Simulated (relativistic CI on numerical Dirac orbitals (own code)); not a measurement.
**What each ingredient does to the levels of Rf XXVIII**

Base calculation: Dirac-Coulomb-Breit CI, KLI orbitals optimised for each configuration, model QED, unscaled Slater integrals.

Configuration list (outside the closed core [Kr] 4d10): 4f14 5s2 5p6 5d9, 4f14 5s2 5p6 5d8 5f, 4f14 5s2 5p5 5d10, 4f14 5s2 5p6 5d8 6s, 4f14 5s2 5p6 5d8 5g, 4f14 5s2 5p5 5d9 5f, 4f14 5s 5p6 5d10, 4f14 5s2 5p6 5d8 6p, 4f14 5s2 5p6 5d7 5f 6s, 4f14 5s2 5p5 5d9 5g, 4f14 5s2 5p6 5d7 6s 6p, 4f14 5s 5p6 5d9 5f, 4f14 5s2 5p6 5d8 6d, 4f14 5s2 5p5 5d9 6s, 4f14 5s2 5p6 5d7 5f 5g, 4f14 5s2 5p6 5d8 7s, 4f14 5s2 5p6 5d8 6f, 4f14 5s2 5p6 5d8 7p, 4f14 5s2 5p5 5d9 6d, 4f14 5s2 5p6 5d8 7f, 4f14 5s2 5p6 5d8 8p, 4f13 5s2 5p6 5d10, 4f14 5s 5p6 5d8 6s 6p, 4f14 5p6 5d10 5f, 4f14 5s2 5p6 5d7 6s2, 4f14 5s2 5p6 5d6 5f 6s2, 4f14 5s2 5p6 5d6 5g 6s2, 4f14 5s2 5p5 5d7 5f 6s2. Double excitations out of closed p, d and f shells are left out; levels of such configurations are missing from the list, as are those of other unlisted configurations, and high levels can miss mixing partners.

Variants: (1) P86 correlation estimate; (2) Breit term removed; (3) one mean potential for all configurations. Shifts of the energy above 4f14 5s2 5p6 5d9 2D_5/2, in cm⁻¹, for the lowest level and the first level of each name with at least 55 % of one term (blank where a level changes its place among those of its configuration and J or its character, or is not in the variant):

| Level | Base | Δ(1) | Δ(2) | Δ(3) |
| --- | --- | --- | --- | --- |
| 4f14 5s2 5p6 5d9 2D_5/2 | 0 | 0 | 0 | 0 |
| 4f14 5s2 5p6 5d9 2D_3/2 | 183842 | -2 | +2850 | -52 |
| 4f14 5s2 5p5 5d10 2P°_3/2 | 1282831 | +1203 | +4249 | -1496 |
| 4f14 5s2 5p6 5d8 5f 4I°_15/2 | 1356125 | +1720 | +4182 | -1480 |
| 4f14 5s2 5p6 5d8 5f 4H°_13/2 | 1366740 | +1722 | +4075 | -1478 |
| 4f14 5s2 5p6 5d8 6s 4F_9/2 | 1417608 | +9158 | -1693 | -2106 |
| 4f14 5s2 5p6 5d8 6s 2F_7/2 | 1433552 | +9157 | -1669 | -2035 |
| 4f14 5s2 5p6 5d8 5f 4F°_3/2 | 1474925 | +1719 | +5147 | -1464 |
| 4f14 5s2 5p6 5d8 5f 4I°_11/2 | 1503847 | +1721 | +5632 | -1463 |
| 4f14 5s2 5p6 5d8 5f 2K°_13/2 | 1519193 | +1721 | +5880 | -1469 |
| 4f14 5s2 5p6 5d8 5f 2K°_15/2 | 1558528 | +1721 | +7202 | -1461 |
| 4f14 5s2 5p6 5d8 5f 2I°_11/2 | 1564576 | +1726 | +5734 | -1468 |

At this charge energies of transitions that change n are usually good to better than 1 %, and those within a shell (Δn = 0) to a few per cent.

Ionisation energy from the two ground configurations alone: base 824.65 eV; P86 correlation estimate 826.719 eV; Breit term removed 825.043 eV. The NIST ASD value (theoretical) is 825 eV.

LS names give the leading component of a level, which can be under half, so a name can repeat, a term be missing and a line seem to break the LS rules.

Time and hardware: 4 timed runs behind this needed 8.8 to 10 s of wall time each, on one thread of Arm Neoverse V2. The hosts were shared, so the times are rough.
